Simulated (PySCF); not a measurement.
NO, charge +1, singlet, at a GFN2-xTB geometry (a state made from the parent by changing its charge). Base run: PBE0/def2-SV(P) (PySCF).

The PySCF input:
```python
from pyscf import gto, scf, dft

mol = gto.M(
    atom='''
N    -0.00000000   -0.00000000   -0.56106207
O     0.00000000    0.00000000    0.49092931
''',
    basis='def2-sv(p)',
    charge=1,
    verbose=4,
)

mf = dft.RKS(mol)
mf.xc = 'pbe0'
mf.kernel()
```

Each row names what was changed in the base input (with any setting that the change needs).

```csv
change,ΔE vs base (mEh),SCF cycles
base,0.000,7
diis_space = 20,0.000,7
init_guess = atom,0.000,7
level_shift = 0.5 (with mf.max_cycle = 100),0.000,10
diis = off; damp = 0.6 (with mf.diis_start_cycle = 200; with mf.max_cycle = 150),0.000,17
level_shift = 0.1 (with mf.max_cycle = 100),0.000,8
init_guess = mod_huckel,0.000,9
init_guess = 1e,0.000,9
conv_tol_grad = 1e-3,0.000,7
conv_tol = 1e-11,0.000,8
solver = newton; init_guess = 1e,0.000,-
conv_tol_grad = 1e-7,0.000,9
diis_space = 4,0.000,7
```
